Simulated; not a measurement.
Species: the polonium ion Po3+. Configuration: [Hg] 6p1.

All-electron calculation, scalar-relativistic Kohn-Sham, MS2 meta-GGA, spin-polarised, spherical densities, finite nucleus; open shells are filled with parallel spins first (spin-orbit coupling, left out, can overturn this in heavy ions); meta-GGA in the generalised Kohn-Sham scheme; Fermi nuclear charge, rms radius 5.5628 fm. Program: a radial shooting solver on a logarithmic mesh with Libxc functionals.

Energy parts (eV):
part                       energy
total                  -603631.10
kinetic                 686662.07
electron-nucleus      -1507952.85
Hartree                 228557.05
exchange-correlation    -10897.37

Orbitals (lengths in bohr, moments of r in powers of bohr; r(90%) holds 90 % of the orbital's charge):
[
 {"orbital": "1s up", "occ.": "1", "eigenvalue (eV)": "-93300.89", "<1/r>": "105.2", "<r^4>": "3.134e-07", "<r>": "0.01553", "r(90%)": "0.0285"},
 {"orbital": "1s down", "occ.": "1", "eigenvalue (eV)": "-93300.87", "<1/r>": "105.2", "<r^4>": "3.134e-07", "<r>": "0.01553", "r(90%)": "0.0285"},
 {"orbital": "2s up", "occ.": "1", "eigenvalue (eV)": "-16874.94", "<1/r>": "24.74", "<r^4>": "0.00004472", "<r>": "0.06535", "r(90%)": "0.102"},
 {"orbital": "2s down", "occ.": "1", "eigenvalue (eV)": "-16874.93", "<1/r>": "24.74", "<r^4>": "0.00004472", "<r>": "0.06535", "r(90%)": "0.102"},
 {"orbital": "2p up", "occ.": "3", "eigenvalue (eV)": "-14396.41", "<1/r>": "21.54", "<r^4>": "0.00003777", "<r>": "0.05967", "r(90%)": "0.0974"},
 {"orbital": "2p down", "occ.": "3", "eigenvalue (eV)": "-14396.40", "<1/r>": "21.54", "<r^4>": "0.00003777", "<r>": "0.05967", "r(90%)": "0.0974"},
 {"orbital": "3s up", "occ.": "1", "eigenvalue (eV)": "-4123.213", "<1/r>": "9.168", "<r^4>": "0.001594", "<r>": "0.1686", "r(90%)": "0.247"},
 {"orbital": "3s down", "occ.": "1", "eigenvalue (eV)": "-4123.196", "<1/r>": "9.168", "<r^4>": "0.001594", "<r>": "0.1686", "r(90%)": "0.247"},
 {"orbital": "3p up", "occ.": "3", "eigenvalue (eV)": "-3415.648", "<1/r>": "8.242", "<r^4>": "0.001803", "<r>": "0.1710", "r(90%)": "0.256"},
 {"orbital": "3p down", "occ.": "3", "eigenvalue (eV)": "-3415.629", "<1/r>": "8.242", "<r^4>": "0.001803", "<r>": "0.1710", "r(90%)": "0.256"},
 {"orbital": "3d up", "occ.": "5", "eigenvalue (eV)": "-2715.818", "<1/r>": "7.716", "<r^4>": "0.001388", "<r>": "0.1552", "r(90%)": "0.240"},
 {"orbital": "3d down", "occ.": "5", "eigenvalue (eV)": "-2715.802", "<1/r>": "7.716", "<r^4>": "0.001388", "<r>": "0.1552", "r(90%)": "0.240"},
 {"orbital": "4s up", "occ.": "1", "eigenvalue (eV)": "-984.9158", "<1/r>": "3.955", "<r^4>": "0.03415", "<r>": "0.3698", "r(90%)": "0.529"},
 {"orbital": "4s down", "occ.": "1", "eigenvalue (eV)": "-984.9004", "<1/r>": "3.955", "<r^4>": "0.03415", "<r>": "0.3698", "r(90%)": "0.529"},
 {"orbital": "4p up", "occ.": "3", "eigenvalue (eV)": "-752.6371", "<1/r>": "3.546", "<r^4>": "0.04608", "<r>": "0.3950", "r(90%)": "0.571"},
 {"orbital": "4p down", "occ.": "3", "eigenvalue (eV)": "-752.6217", "<1/r>": "3.546", "<r^4>": "0.04608", "<r>": "0.3950", "r(90%)": "0.571"},
 {"orbital": "4d up", "occ.": "5", "eigenvalue (eV)": "-490.0249", "<1/r>": "3.193", "<r^4>": "0.06111", "<r>": "0.4141", "r(90%)": "0.615"},
 {"orbital": "4d down", "occ.": "5", "eigenvalue (eV)": "-490.0022", "<1/r>": "3.193", "<r^4>": "0.06110", "<r>": "0.4141", "r(90%)": "0.615"},
 {"orbital": "4f up", "occ.": "7", "eigenvalue (eV)": "-202.6586", "<1/r>": "2.814", "<r^4>": "0.09151", "<r>": "0.4290", "r(90%)": "0.677"},
 {"orbital": "4f down", "occ.": "7", "eigenvalue (eV)": "-202.6234", "<1/r>": "2.814", "<r^4>": "0.09149", "<r>": "0.4290", "r(90%)": "0.676"},
 {"orbital": "5s down", "occ.": "1", "eigenvalue (eV)": "-201.6425", "<1/r>": "1.682", "<r^4>": "0.7719", "<r>": "0.8114", "r(90%)": "1.15"},
 {"orbital": "5s up", "occ.": "1", "eigenvalue (eV)": "-201.6423", "<1/r>": "1.683", "<r^4>": "0.7711", "<r>": "0.8110", "r(90%)": "1.15"},
 {"orbital": "5p down", "occ.": "3", "eigenvalue (eV)": "-136.0703", "<1/r>": "1.449", "<r^4>": "1.328", "<r>": "0.9205", "r(90%)": "1.32"},
 {"orbital": "5p up", "occ.": "3", "eigenvalue (eV)": "-136.0496", "<1/r>": "1.450", "<r^4>": "1.332", "<r>": "0.9207", "r(90%)": "1.32"},
 {"orbital": "5d up", "occ.": "5", "eigenvalue (eV)": "-62.4022", "<1/r>": "1.124", "<r^4>": "3.895", "<r>": "1.164", "r(90%)": "1.73"},
 {"orbital": "5d down", "occ.": "5", "eigenvalue (eV)": "-62.2576", "<1/r>": "1.128", "<r^4>": "3.802", "<r>": "1.159", "r(90%)": "1.72"},
 {"orbital": "6s up", "occ.": "1", "eigenvalue (eV)": "-43.8744", "<1/r>": "0.6617", "<r^4>": "25.18", "<r>": "1.938", "r(90%)": "2.76"},
 {"orbital": "6s down", "occ.": "1", "eigenvalue (eV)": "-42.9433", "<1/r>": "0.6663", "<r^4>": "24.85", "<r>": "1.929", "r(90%)": "2.75"},
 {"orbital": "6p up", "occ.": "1", "eigenvalue (eV)": "-30.4087", "<1/r>": "0.5342", "<r^4>": "56.19", "<r>": "2.361", "r(90%)": "3.38"},
 {"orbital": "6p down", "occ.": "0", "eigenvalue (eV)": "-29.3235", "<1/r>": "0.5354", "<r^4>": "56.47", "<r>": "2.360", "r(90%)": "3.39"},
 {"orbital": "7s up", "occ.": "0", "eigenvalue (eV)": "-16.7082", "<1/r>": "0.3146", "<r^4>": "469.1", "<r>": "4.080", "r(90%)": "5.71"},
 {"orbital": "6d up", "occ.": "0", "eigenvalue (eV)": "-16.6607", "<1/r>": "0.3731", "<r^4>": "238.3", "<r>": "3.371", "r(90%)": "4.87"},
 {"orbital": "6d down", "occ.": "0", "eigenvalue (eV)": "-15.6713", "<1/r>": "0.3674", "<r^4>": "254.8", "<r>": "3.416", "r(90%)": "4.95"},
 {"orbital": "5f up", "occ.": "0", "eigenvalue (eV)": "-12.2457", "<1/r>": "0.4029", "<r^4>": "246.7", "<r>": "3.145", "r(90%)": "4.97"}
]

The highest occupied level is 6p up at -30.409 eV. The electron density at the nucleus is 3.486e+06 e/bohr^3 (large components only). Summed over all electrons, <r^2> = 44.22 bohr^2, which gives a Langevin (diamagnetic) susceptibility term of -35 x 10^-6 cm^3/mol.

Run time: the calculation behind this needed 0.3 s (wall time) on one thread (processor not recorded).
